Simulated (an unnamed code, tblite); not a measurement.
Cost and result up the ladder for Si₁₄H₂₀, a nanocrystal cut from cubic silicon (34 atoms). The state is a singlet with charge 0. Geometry: PBE-D4/def2-SVP.

Cartesian coordinates in Å:
```
Si -1.764 -3.040 0.374
Si 1.980 2.270 1.842
Si -1.465 0.593 1.601
Si 1.689 -1.358 0.616
Si 0.151 -2.110 -2.830
Si 0.445 1.521 -1.596
Si -3.010 -0.150 -1.844
Si 3.012 0.152 1.843
Si -0.443 -1.525 1.597
Si -1.982 -2.270 -1.842
Si -0.153 2.110 2.830
Si 1.762 3.040 -0.374
Si -1.686 1.355 -0.614
Si 1.467 -0.598 -1.600
H -3.126 -3.158 1.013
H -1.116 -4.403 0.381
H 2.828 3.242 2.631
H -2.839 0.475 2.220
H 2.335 -2.724 0.605
H 0.812 -3.467 -2.845
H 0.021 -1.630 -4.255
H 0.293 1.997 -3.023
H -4.384 -0.244 -1.226
H -3.160 0.345 -3.262
H 3.169 -0.342 3.260
H 4.383 0.250 1.220
H -0.292 -2.002 3.023
H -2.830 -3.241 -2.630
H -0.024 1.636 4.257
H -0.816 3.465 2.839
H 1.107 4.400 -0.381
H 3.124 3.166 -1.011
H -2.329 2.723 -0.601
H 2.841 -0.481 -2.220
```

The unnamed code on 2 threads of AMD EPYC 7R13 on a shared host and a share (18 GiB) of an NVIDIA H100 80GB HBM3; xTB runs through tblite. Times are rough, summed over both states, and most runs start from the orbitals of an earlier one. PBE0-D4/def2-TZVP serves as the yardstick here, not as an exact answer. The other state is a triplet.

The xTB rows come from tblite. Single mean-field runs in def2-TZVP are fitted with def2-universal-jkfit. HOMO above LUMO, or a gap near zero within one spin, warns that the state may not be the lowest or that an electron is smeared out.

xTB has no spin-polarisation term.

| level | functions | vertical triplet (eV) | difference from PBE0-D4/def2-TZVP (eV) | remarks |
| --- | --- | --- | --- | --- |
| GFN1-xTB | 166 | 2.87 | -1.95 | – |
| PBE0-D4/def2-TZVP | 638 | 4.82 | 0.00 | – |
| GFN2-xTB | 146 | 2.97 | -1.85 | – |
| PBE-D4/def2-TZVP (with forces) | 638 | 4.19 | -0.63 | gap within one spin near zero (triplet) |

(1) Estimate how long each takes.

## Answers

(1) PBE0-D4/def2-TZVP 29 s; PBE-D4/def2-TZVP (with forces) 31 s. On shared hardware such times vary by a factor of up to 3.

Wall time of the runs with 34 atoms in the input: PBE0-D4/def2-TZVP single point in the unnamed code (2 runs), 7.5 to 21 s each on one NVIDIA H100 GPU, with 2 threads; PBE-D4/def2-TZVP single point in the unnamed code (2 runs), 7.5 to 24 s each on one NVIDIA H100 GPU, with 2 threads. They ran on 2 threads of AMD EPYC 7R13, plus one NVIDIA H100 GPU. Each time covers all that its run computed. The machines and some GPUs were shared, so the times are rough. The unnamed code was a development build.
